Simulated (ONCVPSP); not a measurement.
## Before and after: ONCV potential for polonium (Po)

| Quantity | Value |
| --- | --- |
| Element | Po (Z = 84) |
| Generator | ONCVPSP 4.0.1 |
| Type | optimised norm-conserving Vanderbilt (ONCV) |
| Functional | PBEsol |
| Relativity | scalar-relativistic |
| Frozen core | [Xe] 4f14 |
| Valence charge | 16 |
| Reference configuration | 5d10 6s2 6p4 |
| Partial waves | 6s: rc 1.85 bohr, ncon 4, nbas 8, qcut 3.1 1/bohr, 2 projectors, debl 3.9 Ha; 6p: rc 2.45 bohr, ncon 4, nbas 9, qcut 3.5 1/bohr, 2 projectors, debl 0.8 Ha; 5d: rc 1.10 bohr, ncon 4, nbas 9, qcut 7.6 1/bohr, 3 projectors, debl 3.3 Ha |
| Local potential | polynomial inside 0.85 bohr (lpopt 5, dvloc0 4 Ha) |
| Core correction | Teter function, fcfact 5, rcfact 1.1 |

Change: all radii but the core radius scaled by about 1.04 (s 1.92, p 2.54, d 1.14 bohr); local potential polynomial inside 0.88 bohr (lpopt 5, dvloc0 4 Ha).

Cutoffs: the cutoffs (Ha) at which the residual kinetic energy of the hardest occupied pseudo-wave falls to 1 and 0.1 mHa per electron; they do not see the model core or the augmentation charge, which bear on the density cutoff. Errors are all-electron minus pseudo energies relative to the spin-unpolarised reference configuration.

Q: Predict the effect on cutoff, ghosts and configuration errors.

A: The potential gets softer (36 Ha and 101 Ha → 35 Ha and 61 Ha); both files keep a bound ghost (p, s); of the 4 tests that both files solve, the error grows in 2 and shrinks in 1 by more than 15 % and 0.3 meV (median size 12.4 → 13.7 meV). A larger radius leaves more room for a smooth pseudo-wave, so fewer plane waves are needed.

| quantity | base | changed |
| --- | --- | --- |
| cutoff, loose | 36 Ha | 35 Ha |
| cutoff, tight | 101 Ha | 61 Ha |
| loose cutoff by channel | s 36 Ha, p 5.4 Ha, d 27 Ha | s 35 Ha, p 5.0 Ha, d 27 Ha |
| bound ghosts | s, p | s, p |
| GHOST(+) flags under 300 eV | s at 100.6 eV | s at 111.0 eV |
| error for 5d10 6s2 6p3, meV [ΔE 9.25 eV] | -5.4 | -5.8 |
| error for 5d10 6s2 6p2, meV [ΔE 26.30 eV] | -19 | -22 |
| error for 5d10 6s2 6p1, meV [ΔE 51.86 eV] | -47 | -55 |
| error for 5d10 6s1 6p4, meV [ΔE 21.44 eV] | -2.0 | -0.9 |
| rms error of d²Exc/dni dnj with the model core, mHa | 2.35 | 2.35 |

 A true bound ghost makes a file unfit for plane-wave use even where its test errors are small: the radial tests pick states by their node count and pass the ghost by.

Run times: of two timed runs behind this, the shorter took 9.1 s of wall time and the longer 9.3 s, on one thread (processor not recorded).
